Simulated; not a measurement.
GaMe2(CCH) (C4H7Ga). The state is a triplet with charge 0. Geometry PBE0-D4/def2-SVP, that of the neutral singlet; atoms count from 1.

```xyz
12

Ga    0.006   -0.043    0.044
C    -1.088    0.204    1.654
H    -0.439    0.381    2.528
H    -1.673   -0.704    1.871
H    -1.776    1.055    1.555
C     1.241   -1.545   -0.221
H     0.677   -2.491   -0.278
H     1.931   -1.638    0.633
H     1.828   -1.435   -1.143
C    -0.143    1.270   -1.364
C    -0.239    2.106   -2.249
H    -0.325    2.841   -3.031
```

At PBE0-D4/def2-TZVP a singlet of charge 0 lies 4.52 eV below the triplet at the same geometry.

(1) Estimate the Mulliken populations from the PBE0/def2-TZVP orbitals of the program.

(2) Where does the spin sit?

(3) And the Mayer bond orders between heavy atoms (over 0.3)?

Results:

(1) 
```
atom  charge (e)  spin (α − β)
 Ga1        0.09          0.75
  C2       -0.49          0.20
  H3        0.16          0.00
  H4        0.16          0.00
  H5        0.16          0.00
  C6       -0.49          0.20
  H7        0.16          0.00
  H8        0.16          0.00
  H9        0.16          0.00
 C10       -0.08          0.15
 C11       -0.20          0.71
 H12        0.19         -0.03
```
Mulliken values depend strongly on the basis.

(2) Summed by element: Ga 0.75, C 1.26, H -0.01, of 2 unpaired in all. Largest on single atoms: Ga1 0.75, C11 0.71, C2 0.20.

(3) Ga1–C2 0.85 (1.96 Å); Ga1–C6 0.85 (1.96 Å); Ga1–C10 1.27 (1.93 Å); C10–C11 2.14 (1.22 Å).
